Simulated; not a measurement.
Ni(Cp)2 (C10H10Ni), SMILES [Ni+2].c1cc[cH-]c1.c1cc[cH-]c1 (of its parts, which are bonded in the computed structure), neutral, multiplicity 3. Atoms are numbered in the order given.

```xyz
21

Ni     0.0000     0.0000     0.0000
C      0.7127     0.9804     1.8619
C      1.1526    -0.3748     1.8619
C     -0.0003    -1.2120     1.8619
C     -1.1528    -0.3742     1.8619
C     -0.7121     0.9807     1.8619
H      1.3529     1.8610     1.8505
H      2.1880    -0.7116     1.8505
H     -0.0006    -2.3008     1.8506
H     -2.1884    -0.7104     1.8505
H     -1.3518     1.8618     1.8505
C      0.7127    -0.9804    -1.8619
C      1.1526     0.3748    -1.8619
C     -0.0003     1.2120    -1.8619
C     -1.1528     0.3742    -1.8619
C     -0.7121    -0.9807    -1.8619
H      1.3529    -1.8610    -1.8505
H      2.1880     0.7116    -1.8505
H     -0.0006     2.3008    -1.8506
H     -2.1884     0.7104    -1.8505
H     -1.3518    -1.8618    -1.8505
```
Charge 0, spin multiplicity 3.

Coordinates come from a B3LYP-D3(BJ)/def2-SVP optimisation. The multiplicity is an assumed one; no other spin state was optimised. The isomer is the one that the SMILES or the coordinates give; other isomers of the formula were not compared.

Two levels are set side by side: PBE-D3(BJ)/def2-SVP and B3LYP-D3(BJ)/def2-SVP. Each level has its own optimised geometry; the coordinates shown are those of the second. Differences are taken from unrounded values.

| quantity | B3LYP-D3(BJ) | PBE-D3(BJ) | PBE-D3(BJ) minus B3LYP-D3(BJ) |
|---|---|---|---|
| mean bond length (Å) | 1.578 | 1.572 | -0.007 |
| bond Ni1–C2 (Å) | 2.222 | 2.185 | -0.036 |
| bond Ni1–C3 (Å) | 2.222 | 2.185 | -0.036 |
| bond Ni1–C4 (Å) | 2.222 | 2.185 | -0.036 |
| bond Ni1–C5 (Å) | 2.222 | 2.185 | -0.036 |
| bond Ni1–C6 (Å) | 2.222 | 2.185 | -0.036 |
| bond Ni1–C12 (Å) | 2.222 | 2.185 | -0.036 |
| bond Ni1–C13 (Å) | 2.222 | 2.185 | -0.036 |
| bond Ni1–C14 (Å) | 2.222 | 2.185 | -0.036 |
| bond Ni1–C15 (Å) | 2.222 | 2.185 | -0.036 |
| bond Ni1–C16 (Å) | 2.222 | 2.185 | -0.036 |
| bond C2–C3 (Å) | 1.425 | 1.433 | 0.008 |
| bond C2–C6 (Å) | 1.425 | 1.433 | 0.008 |
| bond C3–C4 (Å) | 1.425 | 1.433 | 0.008 |
| bond C4–C5 (Å) | 1.425 | 1.433 | 0.008 |
| bond C5–C6 (Å) | 1.425 | 1.433 | 0.008 |
| bond C12–C13 (Å) | 1.425 | 1.433 | 0.008 |

Here PBE gives about what the other level gives.
